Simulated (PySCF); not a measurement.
A geometry optimisation, step by step.

Compound: Zr(C5H4F)Cl3, C5H4Cl3FZr (singlet state).
Bonds: Zr1–C2, Zr1–C4, Zr1–C5, Zr1–C6, Zr1–C7, Zr1–Cl12, Zr1–Cl13, Zr1–Cl14, C2–F3, C2–C4, C2–C7, C4–C5, C5–C6, C6–C7. Hydrogens: H8 on C4; H9 on C5; H10 on C6; H11 on C7.

Computed by this run: PBE0-D3(BJ)/def2-SVP geometry optimisation, gas phase, def2 core potentials past Kr in PySCF; density fitting, grid level 1; the optimiser is geomeTRIC in internal coordinates, started from a GFN2-xTB structure with every atom displaced at random (about 0.03 Å). The frame can shift and turn from step to step; on so coarse a grid that alone can change the energy by a few meV, and forces under 0.02 eV/Å are noise.

Step 0: E = -46783.0079 eV, largest atomic force 6.893 eV/Å
```
atom  x, y, z in Å  |  force x, y, z in eV/Å
Zr1     0.100   -0.166   -1.289   -2.244   3.132  -1.433
C2      0.433   -1.036    0.788    3.681   0.289   0.540
F3      0.922   -2.241    0.402   -0.150   0.273   0.656
C4      1.292    0.186    0.794   -6.772  -1.265   0.222
C5      0.230    1.208    0.836    2.096   1.261   1.341
C6     -1.068    0.677    0.862    1.599  -1.726   0.159
C7     -0.908   -0.755    0.802   -2.827   0.022   1.024
H8      2.317    0.277    0.865    2.356   0.207  -0.049
H9      0.463    2.291    1.078   -0.316  -1.154  -0.818
H10    -1.988    1.200    1.049   -0.431   0.359  -0.300
H11    -1.757   -1.494    0.902    1.078   0.689  -0.465
Cl12    2.065   -0.092   -2.340    2.221   0.007  -0.890
Cl13   -1.057    1.697   -2.373    0.526  -0.592   0.551
Cl14   -1.063   -1.795   -2.333   -0.817  -1.502  -0.540
```

Step 1: E = -46783.9500 eV, largest atomic force 1.422 eV/Å
```
atom  x, y, z in Å  |  force x, y, z in eV/Å
Zr1     0.086   -0.128   -1.351   -0.590   0.862  -0.965
C2      0.437   -1.031    0.846    0.787  -0.649  -0.464
F3      0.945   -2.245    0.557    0.113   0.404   0.580
C4      1.173    0.183    0.822    0.537  -0.319   0.412
C5      0.232    1.247    0.867    0.121  -0.981   0.227
C6     -1.034    0.647    0.851   -0.878   0.188   0.379
C7     -0.933   -0.772    0.820   -0.152   0.564   0.199
H8      2.254    0.274    0.905    0.061  -0.059  -0.214
H9      0.461    2.294    1.053   -0.056   0.077  -0.405
H10    -1.971    1.179    0.998   -0.127   0.091  -0.338
H11    -1.743   -1.492    0.880   -0.081  -0.079  -0.208
Cl12    2.200   -0.036   -2.416   -0.107  -0.069   0.321
Cl13   -1.020    1.698   -2.345    0.148  -0.040   0.104
Cl14   -1.106   -1.858   -2.445    0.223   0.009   0.374
```

Step 2: E = -46784.1138 eV, largest atomic force 1.057 eV/Å
```
atom  x, y, z in Å  |  force x, y, z in eV/Å
Zr1     0.094   -0.104   -1.359   -0.288   0.457  -0.378
C2      0.442   -1.028    0.878   -0.107  -0.860  -0.606
F3      0.986   -2.232    0.670   -0.120   0.103   0.468
C4      1.171    0.166    0.839    0.524   0.200   0.403
C5      0.207    1.205    0.850   -0.021   0.163   0.156
C6     -1.086    0.651    0.832    0.230  -0.262   0.144
C7     -0.945   -0.761    0.818    0.080  -0.084   0.107
H8      2.263    0.257    0.906   -0.321   0.021  -0.145
H9      0.434    2.255    0.979    0.061   0.347  -0.291
H10    -2.032    1.193    0.913    0.134  -0.010  -0.260
H11    -1.746   -1.488    0.843   -0.129  -0.229  -0.123
Cl12    2.246   -0.014   -2.358   -0.199  -0.090   0.314
Cl13   -0.984    1.716   -2.330   -0.046   0.225  -0.109
Cl14   -1.069   -1.861   -2.436    0.203   0.019   0.319
```

Step 3: E = -46784.2796 eV, largest atomic force 0.833 eV/Å
```
atom  x, y, z in Å  |  force x, y, z in eV/Å
Zr1     0.112   -0.076   -1.355   -0.230   0.467   0.057
C2      0.432   -1.041    0.921   -0.607  -0.186  -0.539
F3      0.988   -2.241    0.852   -0.109  -0.050   0.282
C4      1.150    0.163    0.883    0.334   0.227   0.218
C5      0.182    1.204    0.819   -0.135   0.109   0.064
C6     -1.115    0.639    0.778    0.534  -0.249  -0.049
C7     -0.966   -0.774    0.799    0.378  -0.263   0.114
H8      2.240    0.262    0.937   -0.300   0.022  -0.027
H9      0.399    2.269    0.846    0.050   0.070  -0.136
H10    -2.059    1.187    0.750    0.102  -0.049  -0.131
H11    -1.760   -1.518    0.766    0.021  -0.034  -0.001
Cl12    2.303   -0.001   -2.229   -0.060  -0.098   0.150
Cl13   -0.941    1.762   -2.339   -0.039   0.135  -0.122
Cl14   -0.984   -1.879   -2.385    0.063  -0.102   0.119
```

Step 4: E = -46784.3669 eV, largest atomic force 0.635 eV/Å
```
atom  x, y, z in Å  |  force x, y, z in eV/Å
Zr1     0.134   -0.041   -1.348   -0.202   0.314   0.195
C2      0.398   -1.044    0.967   -0.517   0.296  -0.219
F3      0.936   -2.237    1.074    0.068  -0.274   0.037
C4      1.118    0.165    0.940    0.124   0.088  -0.055
C5      0.162    1.203    0.778   -0.103   0.039   0.012
C6     -1.128    0.625    0.695    0.215   0.028  -0.130
C7     -0.989   -0.781    0.776    0.366  -0.259   0.047
H8      2.201    0.266    0.997   -0.057   0.005   0.103
H9      0.374    2.268    0.690    0.073   0.015   0.067
H10    -2.053    1.176    0.534   -0.036  -0.042   0.018
H11    -1.769   -1.536    0.694   -0.018   0.022   0.094
Cl12    2.366   -0.016   -2.066    0.133  -0.044  -0.058
Cl13   -0.880    1.817   -2.374    0.008  -0.036  -0.050
Cl14   -0.891   -1.908   -2.315   -0.053  -0.153  -0.062
```

Step 5: E = -46784.3798 eV, largest atomic force 0.254 eV/Å
```
atom  x, y, z in Å  |  force x, y, z in eV/Å
Zr1     0.126   -0.034   -1.350   -0.141   0.198   0.073
C2      0.398   -1.044    0.953   -0.125   0.081  -0.085
F3      0.933   -2.246    1.052    0.012  -0.050   0.019
C4      1.123    0.166    0.938   -0.009  -0.007  -0.067
C5      0.167    1.207    0.786   -0.015  -0.013   0.001
C6     -1.120    0.625    0.697    0.072   0.018  -0.059
C7     -0.983   -0.784    0.778    0.139  -0.111  -0.018
H8      2.204    0.264    1.005    0.006   0.009   0.071
H9      0.385    2.273    0.715    0.028  -0.034   0.038
H10    -2.050    1.170    0.546   -0.019  -0.022   0.015
H11    -1.766   -1.538    0.709   -0.002   0.038   0.055
Cl12    2.359   -0.017   -2.086    0.038  -0.034  -0.010
Cl13   -0.890    1.821   -2.378    0.011  -0.032  -0.031
Cl14   -0.906   -1.907   -2.321    0.004  -0.041  -0.001
```

Step 6: E = -46784.3851 eV, largest atomic force 0.157 eV/Å
```
atom  x, y, z in Å  |  force x, y, z in eV/Å
Zr1     0.114   -0.018   -1.353   -0.056   0.087  -0.010
C2      0.399   -1.048    0.937    0.119  -0.095   0.039
F3      0.932   -2.253    1.030   -0.008   0.046  -0.002
C4      1.127    0.161    0.933   -0.009  -0.025  -0.058
C5      0.174    1.204    0.795    0.024  -0.035  -0.011
C6     -1.112    0.623    0.699   -0.032   0.003   0.016
C7     -0.976   -0.787    0.775   -0.050   0.015  -0.060
H8      2.208    0.255    1.013    0.020   0.010   0.033
H9      0.399    2.269    0.741    0.002  -0.004   0.012
H10    -2.047    1.165    0.560   -0.003  -0.003   0.014
H11    -1.762   -1.538    0.718   -0.018   0.013   0.015
Cl12    2.346   -0.015   -2.103   -0.013  -0.017   0.016
Cl13   -0.902    1.835   -2.378    0.001  -0.005  -0.027
Cl14   -0.920   -1.894   -2.324    0.023   0.010   0.020
```

Step 7: E = -46784.3871 eV, largest atomic force 0.186 eV/Å
```
atom  x, y, z in Å  |  force x, y, z in eV/Å
Zr1     0.104   -0.003   -1.355   -0.023   0.049  -0.045
C2      0.403   -1.055    0.924    0.142  -0.102   0.064
F3      0.935   -2.262    1.009   -0.017   0.062  -0.012
C4      1.132    0.153    0.928   -0.010  -0.045  -0.034
C5      0.180    1.198    0.803    0.028  -0.021  -0.009
C6     -1.108    0.620    0.706   -0.037  -0.014   0.039
C7     -0.972   -0.792    0.771   -0.075   0.042  -0.048
H8      2.213    0.246    1.014    0.009   0.007   0.006
H9      0.408    2.263    0.763   -0.010   0.001   0.002
H10    -2.044    1.161    0.580    0.006   0.007   0.010
H11    -1.761   -1.539    0.719   -0.012   0.004  -0.003
Cl12    2.334   -0.009   -2.113   -0.025  -0.004   0.022
Cl13   -0.914    1.853   -2.375    0.003  -0.005  -0.015
Cl14   -0.930   -1.878   -2.330    0.022   0.019   0.023
```

Step 8: E = -46784.3889 eV, largest atomic force 0.094 eV/Å
```
atom  x, y, z in Å  |  force x, y, z in eV/Å
Zr1     0.086    0.029   -1.359    0.017  -0.006  -0.051
C2      0.411   -1.072    0.899    0.062  -0.045   0.056
F3      0.940   -2.279    0.964   -0.015   0.033  -0.021
C4      1.142    0.135    0.915    0.012  -0.040   0.015
C5      0.191    1.184    0.820    0.015  -0.002   0.001
C6     -1.099    0.612    0.727   -0.021  -0.020   0.038
C7     -0.966   -0.801    0.763   -0.048   0.036  -0.002
H8      2.222    0.225    1.007   -0.004   0.002  -0.030
H9      0.424    2.248    0.803   -0.018   0.004  -0.006
H10    -2.037    1.156    0.625    0.011   0.015   0.000
H11    -1.761   -1.542    0.714    0.001  -0.009  -0.022
Cl12    2.311    0.012   -2.129   -0.017   0.013   0.016
Cl13   -0.936    1.890   -2.362   -0.002   0.007  -0.009
Cl14   -0.947   -1.840   -2.343    0.008   0.011   0.015
```

Step 9: E = -46784.3895 eV, largest atomic force 0.040 eV/Å
```
atom  x, y, z in Å  |  force x, y, z in eV/Å
Zr1     0.078    0.046   -1.360    0.013  -0.005  -0.033
C2      0.414   -1.082    0.887   -0.005   0.006   0.023
F3      0.941   -2.290    0.936   -0.007  -0.001  -0.018
C4      1.146    0.123    0.909    0.009  -0.021   0.033
C5      0.197    1.175    0.830    0.006   0.002   0.005
C6     -1.096    0.606    0.741    0.000  -0.012   0.015
C7     -0.964   -0.807    0.758   -0.013   0.013   0.023
H8      2.228    0.212    0.998   -0.005  -0.003  -0.034
H9      0.431    2.239    0.824   -0.010   0.005  -0.004
H10    -2.033    1.154    0.651    0.009   0.012  -0.003
H11    -1.762   -1.545    0.706    0.007  -0.011  -0.021
Cl12    2.301    0.029   -2.134   -0.005   0.015   0.007
Cl13   -0.945    1.913   -2.352    0.002  -0.002   0.000
Cl14   -0.955   -1.819   -2.351    0.001   0.001   0.009
```

Step 10: E = -46784.3898 eV, largest atomic force 0.057 eV/Å
```
atom  x, y, z in Å  |  force x, y, z in eV/Å
Zr1     0.073    0.058   -1.360    0.007  -0.005  -0.001
C2      0.414   -1.091    0.879   -0.045   0.034  -0.011
F3      0.938   -2.299    0.913    0.001  -0.022  -0.009
C4      1.150    0.112    0.906    0.001   0.004   0.035
C5      0.202    1.168    0.839    0.000  -0.001   0.004
C6     -1.092    0.602    0.752    0.011   0.001  -0.009
C7     -0.965   -0.810    0.755    0.011  -0.003   0.031
H8      2.231    0.200    0.986   -0.001  -0.008  -0.023
H9      0.435    2.232    0.840    0.002   0.000   0.000
H10    -2.027    1.155    0.671    0.003   0.004  -0.002
H11    -1.763   -1.547    0.697    0.009  -0.007  -0.013
Cl12    2.294    0.046   -2.135    0.007   0.012  -0.003
Cl13   -0.949    1.932   -2.342   -0.003   0.001  -0.001
Cl14   -0.961   -1.801   -2.357   -0.003  -0.010   0.002
```

Step 11: E = -46784.3901 eV, largest atomic force 0.048 eV/Å
```
atom  x, y, z in Å  |  force x, y, z in eV/Å
Zr1     0.072    0.062   -1.359    0.000   0.003   0.009
C2      0.412   -1.094    0.876   -0.036   0.021  -0.024
F3      0.934   -2.305    0.901    0.003  -0.018  -0.001
C4      1.151    0.107    0.906   -0.005   0.015   0.023
C5      0.205    1.164    0.844   -0.001  -0.001  -0.001
C6     -1.091    0.602    0.757    0.011   0.007  -0.016
C7     -0.966   -0.811    0.755    0.009  -0.005   0.022
H8      2.233    0.192    0.978    0.002  -0.009  -0.009
H9      0.439    2.229    0.846    0.008  -0.002   0.003
H10    -2.024    1.158    0.677   -0.001  -0.001   0.001
H11    -1.765   -1.547    0.691    0.004  -0.002  -0.005
Cl12    2.293    0.054   -2.134    0.007   0.007  -0.006
Cl13   -0.948    1.939   -2.337   -0.003  -0.005   0.002
Cl14   -0.964   -1.795   -2.359    0.000  -0.010   0.001
```

Step 12: E = -46784.3903 eV, largest atomic force 0.022 eV/Å
```
atom  x, y, z in Å  |  force x, y, z in eV/Å
Zr1     0.073    0.063   -1.358    0.002   0.001   0.011
C2      0.409   -1.095    0.875   -0.010  -0.001  -0.019
F3      0.927   -2.308    0.896    0.001  -0.004   0.005
C4      1.151    0.103    0.907   -0.007   0.011   0.007
C5      0.207    1.163    0.846    0.001  -0.003  -0.004
C6     -1.090    0.604    0.757    0.004   0.008  -0.011
C7     -0.968   -0.809    0.756    0.000   0.003   0.007
H8      2.234    0.186    0.975    0.003  -0.008   0.003
H9      0.444    2.227    0.849    0.009  -0.003   0.003
H10    -2.021    1.163    0.678   -0.002  -0.002   0.003
H11    -1.767   -1.545    0.688   -0.001   0.003   0.001
Cl12    2.294    0.057   -2.133    0.003   0.003  -0.005
Cl13   -0.947    1.941   -2.335   -0.006  -0.002   0.000
Cl14   -0.965   -1.794   -2.357    0.004  -0.006   0.000
```

Question: Summarise the path.

Answer: The energy falls by 31.88 kcal/mol from step 0 to step 12; nine tenths of that is first reached at step 3. It falls at every step. The largest force goes from 6.893 to 0.022 eV/Å. Among the bonds Zr1–C2 changes most, from 2.276 to 2.537 Å; the atoms move by 0.200 Å rms after alignment.

The cost below is that of the whole optimisation. Hardware: AMD EPYC 7R43, one thread, shared host with 256 logical CPUs at a one-minute load of 144. Cost: 9.5 min of wall time, 1.2 GiB resident at most.
